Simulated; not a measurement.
All-electron atom: Si1.5+ in [Ne] 3s2 3p(up 0.5, down 0) (fractional occupations, a model configuration). Calculated with a radial shooting solver on a logarithmic mesh with Libxc functionals: non-relativistic Kohn-Sham, r2SCAN, spin-polarised, spherical densities, point nucleus; meta-GGA in the generalised Kohn-Sham scheme.

Unscreened Slater integrals over Kohn-Sham orbitals (cm^-1). They are taken over the spin-up orbitals.

\begin{tabular}{lr}
integral & value \\ \hline
F0(3p,3p) & 85250 \\
F2(3p,3p) & 43945 \\
F0(3p,3s) & 90737 \\
G1(3p,3s) & 60548 \\
F0(3p,2p) & 115100 \\
F2(3p,2p) & 17803 \\
G0(3p,2p) & 7229.8 \\
G2(3p,2p) & 6983.8 \\
F0(3p,2s) & 114200 \\
G1(3p,2s) & 5628.1 \\
F0(3s,3s) & 97569 \\
F0(3s,2p) & 128970 \\
G1(3s,2p) & 8724.7 \\
F0(3s,2s) & 128250 \\
G0(3s,2s) & 6938.3 \\
F0(2p,2p) & 376660 \\
F2(2p,2p) & 172980 \\
F0(2p,2s) & 361210 \\
G1(2p,2s) & 215720 \\
F0(2s,2s) & 351260 \\
\end{tabular}

Derived for the open shells (J is the average intra-shell exchange parameter used in DFT+U). 3p: J = F2/5 = 8789 cm^-1.

Time and hardware: the calculation behind this took 0.15 s (wall time) on one thread (processor not recorded).
